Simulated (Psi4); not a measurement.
F₂Mn, sextet, geometry from GFN2-xTB (such geometries of metal compounds can be far from the true shape).

The Psi4 input:
```
memory 2 GB

molecule mol {
0 6
  Mn    0.009789    0.000267   -0.001718
  F    -0.241809    1.281989   -1.098969
  F     0.214616   -1.282730    1.103741
}

set basis pcseg-1
set reference uhf

energy('scf')
print_variables()
```

Problem. What does this run give for the <S^2>, total energy?

Solution. 
| Quantity | Result |
|---|---|
| <S^2> | 8.764 |
| total energy | -1348.5974 Eh |

These values belong to the state on which the SCF converged, which isn't shown to be the lowest.
